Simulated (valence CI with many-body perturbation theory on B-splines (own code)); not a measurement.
The numbers below are computed, except where a source is named.
## Lr LXIII in three bases

Method: valence CI with perturbative core correlation (CI+MBPT): five valence electrons over a frozen Dirac-Fock core [Kr], a basis of 7 s, 7 p, 8 d, 6 f, 4 g, 1 h functions for each j, with the one-electron correlation potential Σ1, the two-electron term Σ2, the three-electron term Σ3, Breit, model QED; selected CI, second order for the rest, scaled by the run's own slope (own B-spline code, finite nucleus).

The last digits are not significant, and no measured levels were compared; by estimate large intervals hold to a few tenths of a per cent, small ones and those within an open d or f shell to about a per cent. Among the levels kept, up to 340 cm⁻¹ of a level comes from second order outside the variational space, and about a tenth of that is noise between levels of different J, which matters for small intervals. The list stops below the first excitations out of the core. Only levels of the ground parity were solved; by the run's estimate the other parity begins above the list, which can be wrong where configurations are misplaced.

The reference run has the lowest level (4d3/2^4 4d5/2) J=5/2 and an ionisation energy of 4167.16 eV. Its largest variational space holds 20000 state functions.

Levels are named by their leading jj configuration (3d3/2^4 stands for four electrons in 3d with j = 3/2), which in mixed levels can hold well under half, so a name can repeat and another be missing. Letters in brackets count levels of one name in rising energy.

Changed runs:
A. basis 6 s, 6 p, 5 d, 5 f, 1 g
B. basis 5 s, 5 p, 4 d, 4 f

Excitation energies of the reference run in cm⁻¹, and shifts in cm⁻¹:

| Level | Reference | A | B |
| --- | --- | --- | --- |
| (4d3/2^3 4d5/2^2) J=5/2 [a] | 759573 | -302 | -762 |
| (4d3/2^3 4d5/2^2) J=7/2 [a] | 815391 | -145 | +73 |
| (4d3/2^3 4d5/2^2) J=3/2 [a] | 825048 | -127 | +43 |
| (4d3/2^3 4d5/2^2) J=11/2 | 826427 | -33 | +86 |
| (4d3/2^3 4d5/2^2) J=9/2 | 852814 | -68 | +556 |
| (4d3/2^3 4d5/2^2) J=5/2 [b] | 872932 | -23 | +970 |
| (4d3/2^3 4d5/2^2) J=7/2 [b] | 892048 | +14 | +1028 |
| (4d3/2^3 4d5/2^2) J=1/2 | 897976 | -27 | +1169 |
| (4d3/2^3 4d5/2^2) J=3/2 [b] | 988719 | +153 | +1757 |
| (4d3/2^2 4d5/2^3) J=5/2 [a] | 1567560 | -406 | -937 |
| (4d3/2^2 4d5/2^3) J=7/2 [a] | 1614670 | -303 | -175 |
| (4d3/2^2 4d5/2^3) J=11/2 | 1620500 | -200 | -212 |
| Ionisation energy (eV) | 4167.16 | -0.08 | -0.23 |

Cost: 3 timed runs behind this took 64 s to 2.6 min of wall time each, on one thread of Arm Neoverse N1. The hosts were shared with other jobs.
